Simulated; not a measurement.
Species: ReO2, net charge 0, quartet state. The spin state was set by rule; other spins were not relaxed. 
Coordinates optimised at B3LYP-D3(BJ)/def2-TZVP:
```xyz
3

Re     0.0661    -0.0764     0.0670
O      0.9180     0.5847    -1.2676
O     -1.5377     0.1315     0.6398
```
Charge 0, spin multiplicity 4.

Property: vertical electron affinity (to the triplet state of charge -1; a negative value means that the extra electron is unbound and the number depends on the basis; each state is the SCF solution reached for its spin; the UHF <S^2> is 3.91 for the quartet (pure: 3.75); for the quartet the Hartree-Fock reference is unstable and T1 is 0.044), in eV. Correlated levels leave the core frozen unless marked. UHF or UKS for open shells. Spin-orbit coupling is left out. The frozen core is the preceding noble-gas configuration, with the filled d and f shells of earlier blocks. Past Kr the def2 sets carry scalar-relativistic core potentials. Anions need diffuse functions: def2-D sets add few. 

```csv
level,program,vertical electron affinity (eV)
SVWN5/def2-TZVPD,unnamed code,2.65
PBE/def2-TZVPD,unnamed code,2.26
B3LYP/def2-TZVPD,unnamed code,2.49
PBE0/def2-TZVPD,unnamed code,2.24
CAM-B3LYP/def2-TZVPD,unnamed code,2.53
wB97X-V/def2-TZVPD,unnamed code,2.48
wB97X/def2-TZVPD,unnamed code,(withheld)
B2PLYP/def2-TZVPD,unnamed code,2.23
SCS-MP2/def2-SVPD,unnamed code,(withheld)
CCSD/def2-SVPD,unnamed code,(withheld)
```

**Question.** Complete the blanks.

**Answer.** 
- wB97X/def2-TZVPD, vertical electron affinity (eV): 2.78
- SCS-MP2/def2-SVPD, vertical electron affinity (eV): 2.80
- CCSD/def2-SVPD, vertical electron affinity (eV): 2.10
